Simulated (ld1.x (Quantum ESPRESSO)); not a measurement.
niobium TM: all-electron and pseudo phase curves

```
Element                 : Nb
Generator               : ld1.x (Quantum ESPRESSO) 7.5
Type                    : norm-conserving Troullier–Martins (Kleinman–Bylander form)
Functional              : BLYP
Relativity              : fully relativistic
Frozen core             : [Ar] 3d10 4s2
Valence charge          : 11
Reference configuration : 4p6 4d4 5s1 5p0
Partial waves           : 4p (bound): rc 2.10 bohr; 4d (bound): rc 2.20 bohr; 5s (bound): rc 2.75 bohr
Local potential         : the s channel
Core correction         : none
```

Open shells are filled in proportion to 2j + 1 (rel_dist='average').

The phase is arctan(r·u′/u) with u = r·R(r), unwrapped; energies in Ry, scanned from -5 to 5 Ry. A pole is an energy at which the radial function vanishes at the test radius. The pseudo phase is shifted by a multiple of π to meet the all-electron one at the reference energy, and phase errors are pseudo minus all-electron; the curves can meet again beyond the range given. Levels narrower than the energy grid can be missing from the lists of poles.

```tsv
channel	radius (bohr)	reference energy (Ry)	poles, all-electron	poles, pseudo	unbroken range about the reference energy with phases within 0.05 rad	phase error 1 Ry above the reference energy (rad)
s	2.98	-0.29	-4.26, 1.70	1.46	-4.2 to 1.9	-0.018
p1/2	2.98	-2.63	-2.59, 2.63	-2.59, 4.27	below -0.8	+0.015
p3/2	2.98	-2.48	-2.42, 2.75	-2.42, 4.37	below -0.7	+0.017
d3/2	2.98	-0.22	0.15, 4.62	0.17	below 0.9	+0.043
d5/2	2.98	-0.21	0.17, 4.65	0.19	below 0.9	+0.042
```

Phases in the s channel:

```csv
E (Ry),all-electron,pseudo
-5.00,1.402,-1.734
-4.74,1.393,-1.740
-4.48,1.371,-1.745
-4.22,-1.684,-1.752
-3.96,-1.742,-1.759
-3.70,-1.757,-1.767
-3.44,-1.769,-1.776
-3.18,-1.780,-1.787
-2.92,-1.794,-1.800
-2.66,-1.809,-1.814
-2.40,-1.827,-1.832
-2.14,-1.849,-1.854
-1.88,-1.877,-1.882
-1.62,-1.914,-1.920
-1.36,-1.966,-1.971
-1.10,-2.044,-2.049
-0.84,-2.172,-2.176
-0.58,-2.414,-2.417
-0.32,-2.923,-2.923
-0.06,-3.672,-3.676
0.20,-4.156,-4.167
0.46,-4.388,-4.402
0.72,-4.513,-4.531
0.98,-4.591,-4.613
1.24,-4.645,-4.672
1.50,-4.687,-4.720
1.76,-4.720,-4.763
2.02,-4.750,-4.808
2.28,-4.777,-4.859
2.54,-4.804,-4.929
2.80,-4.832,-5.047
3.06,-4.862,-5.323
3.32,-4.899,-6.256
3.58,-4.944,-7.259
3.84,-5.006,-7.555
4.10,-5.100,-7.676
4.36,-5.259,-7.743
4.62,-5.577,-7.788
4.88,-6.225,-7.822
```

The calculation behind this took 2.9 s (wall time) on one thread (processor not recorded).
